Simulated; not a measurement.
A set of 12 reactions (redistribution), with CCSD(T)/CBS values in kJ/mol:

```
                                                                                                                                                        reaction      ΔE
                                                                                            `[CH3][Ga]([F])[SiH3]` + `CBBO` → `C[BH][Ga]([CH3])[F]` + `OB[SiH3]`    24.7
                                                                                   `[Cl][In]([Cl])[CH]1BO1` + `CN[SiH3]` → `C[NH][In]([Cl])[Cl]` + `[SiH3]C1BO1`    24.1
                                                                                             `B[SiH](C)[SiH3]` + `O[SiH](F)F` → `C[SiH](F)[SiH3]` + `B[SiH](O)F`    50.0
                                                                                                         `[NH2][K]` + `FC(I)O[SiH3]` → `[K][I]` + `NC(F)O[SiH3]`  -292.9
                                                                                                                             `CCBBO` + `CSBS` → `CCBSC` + `OBBS`   -31.2
                                                                                                           `P[SeH]` + `O=C([SiH3])S` → `O=C(S)[SeH]` + `[SiH3]P`     7.6
                                                                                 `F[SiH](Cl)C(F)(F)F` + `[BH2][GeH2][Cl]` → `F[SiH](Cl)[GeH2][Cl]` + `BC(F)(F)F`   -29.7
                                                                                                  `[OH][Sn][Cl]` + `CC(C)O[SiH]` → `CC(C)[O][Sn][Cl]` + `O[SiH]`    -3.4
                                                                                                             `BOCCC` + `FB(S)O[SiH3]` → `BOB(F)S` + `CCCO[SiH3]`    36.8
                                                                           `COB(C)OC` + `[NH]=[W](=[NH])([NH2])[Cl]` → `COB(N)OC` + `[CH3][W](=[NH])(=[NH])[Cl]`    -2.6
                                                                         `O[SiH2][SnH2][SiH3]` + `O[SiH](O)S[SiH3]` → `O[SiH2]S[SiH](O)O` + `[SiH3][SnH2][SiH3]`   -30.7
`[SiH3][SeH]` + `CC[C@@]12[C@H]3[C@H]4[C@H]5[C@@H]1[Hf]4532([NH2])([NH2])[F]` → `[NH2][Hf]1234([NH2])([F])[C@@H]5[C@H]1[C@H]2[C@@]3([SiH3])[C@@H]54` + `CC[SeH]`    66.0
```

Isolated molecules relaxed with PBE0-D4/def2-TZVP; ΔE leaves out vibrations. CCSD(T)/CBS is the MP2 limit (def2-TZVPP, def2-QZVPP) plus CCSD(T) − MP2 in def2-TZVPP, frozen cores. This one scheme is used for every species. Functionals use def2-TZVPP. B3LYP here is the variant with VWN-RPA as its local correlation; programs differ in this. def2 core potentials past Kr. For Ga, Ge, Hf, I, In, K, Se, Sn, W outer-core shells are correlated without core-valence functions, which leaves a few kJ/mol of doubt a bond. Scalar relativity is left out up to krypton. One conformer a species, not always the lowest.

**Question.** Give the mean, mean absolute and largest difference (level minus CCSD(T)/CBS, kJ/mol) for: PBE-D4, B3LYP-D4, ωB97X-V, ωB97M-V, B2PLYP, PBE, r2SCAN, PBE0, B3LYP, MP2/def2-TZVPP, MP2/def2-QZVPP, SCS-MP2/def2-QZVPP, MP2/CBS(def2), CCSD/CBS(def2). (An estimate is asked.)

**Answer.** The program gave:
```tsv
level	mean	mean absolute	largest
PBE-D4	1.5	4.2	14.8
B3LYP-D4	0.1	2.5	6.9
ωB97X-V	-1.5	3.9	-22.9
ωB97M-V	-0.6	3.0	-17.6
B2PLYP	-0.5	3.1	-10.6
PBE	1.7	4.2	10.9
r2SCAN	0.6	3.8	-9.5
PBE0	-0.4	4.3	-18.7
B3LYP	0.4	4.3	-7.3
MP2/def2-TZVPP	-1.3	2.8	-10.5
MP2/def2-QZVPP	-0.2	1.4	-3.8
SCS-MP2/def2-QZVPP	-0.4	1.8	-3.8
MP2/CBS(def2)	0.1	1.3	2.5
CCSD/CBS(def2)	-0.5	2.2	-10.8
```

The largest T1 diagnostic in the set is 0.020, for `[CH3][W](=[NH])(=[NH])[Cl]` (customary mark 0.02).

CCSD(T)/CBS is a level of theory with its own doubt, and the functionals carry their triple-zeta basis error, so these figures describe this set and don't rank the functionals.

Wall-clock times of runs on species here (2 to 24 atoms): PBE-D4/def2-TZVPP single point (48 runs), 0.4 to 11 s each on 2 to 8 threads, plus one NVIDIA H100 GPU for 5 of the runs; B3LYP-D4/def2-TZVPP single point (48 runs), 0.4 to 15 s each on 2 to 8 threads, plus one NVIDIA H100 GPU for 5 of the runs; B97M-V/def2-TZVPP single point (39 runs), 1.1 to 17 s each on 2 to 8 threads, plus one NVIDIA H100 GPU for 2 of the runs; CCSD(T)/def2-QZVPP single point (5 runs), 8.5 to 78 s each on 2 to 4 threads, plus one NVIDIA H100 GPU for 2 of the runs; PBE0-D4/def2-TZVP relaxation (48 runs), 2.1 s to 3.1 min each on 2 to 8 threads, plus one NVIDIA H100 GPU for 5 of the runs; PBE0-D4/def2-TZVP vibrational analysis (37 runs), 6 s to 4.3 min each on 2 to 8 threads. They ran on various AMD EPYC, Arm Neoverse and Intel Xeon processors (where recorded). Some hosts and some GPUs were shared, so the times are rough. The program was a development build.
